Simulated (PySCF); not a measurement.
**¹⁵N chemical shifts**

- GIAO PBE0/pcSseg-1 shieldings
- geometry: GFN2-xTB
- run in PySCF 2.14
- a single conformation, equivalent nuclei averaged, non-relativistic, no solvent

Shieldings were converted by a linear fit to measured shifts: ¹⁵N (scatter 6.3 ppm rms vs CH3NO2, solution or neat liquid). Occasional misses reach two or three times the rms, and more in compound classes unlike the fitted ones.

Q: Give the ¹⁵N shifts of `Fc1ccpcn1`, `NC[C@@H]1C[Si@@H](CF)N1`, `CCN1[SiH2]CN[Si@H]1C`.

A: 
```
                                                    compound                                            environment  δ (ppm)
                                                   Fc1ccpcn1                            pyridine-type ring nitrogen    -81.6
[NH2:1][CH2:2][C@@H:3]1[CH2:4][Si@@H:5]([CH2:6][F:7])[NH:8]1  N8: nitrogen bonded to C, Si, H, in a 4-membered ring   -347.5
[NH2:1][CH2:2][C@@H:3]1[CH2:4][Si@@H:5]([CH2:6][F:7])[NH:8]1                                     N1: amine nitrogen   -365.7
   [CH3:1][CH2:2][N:3]1[SiH2:4][CH2:5][NH:6][Si@H:7]1[CH3:8]   N3: nitrogen bonded to C, 2 Si, in a 5-membered ring   -362.6
   [CH3:1][CH2:2][N:3]1[SiH2:4][CH2:5][NH:6][Si@H:7]1[CH3:8]  N6: nitrogen bonded to C, Si, H, in a 5-membered ring   -374.6
```

Q: Match the shifts -96.6, -301.5, -348.3, -397.6 ppm to `C/C=P/N1CCCC1`, `NCC[SiH2]F`, `Fc1cpccn1`, `C[C@H](F)[SiH2]N`.

A: -96.6: Fc1cpccn1 (pyridine-type ring nitrogen); -301.5: C/C=P/N1CCCC1 (nitrogen bonded to 2 C, P, in a 5-membered ring); -348.3: NCC[SiH2]F (amine nitrogen); -397.6: C[C@H](F)[SiH2]N (nitrogen bonded to Si, 2 H).

Time and hardware: 7 timed runs behind this (PBE0/pcSseg-1 NMR shielding; inputs of 10 to 22 atoms) took 11 s to 1.7 min of wall time each (median 35 s), on one thread of various Arm Neoverse and Intel Xeon processors (where recorded). Some hosts were shared with other jobs.
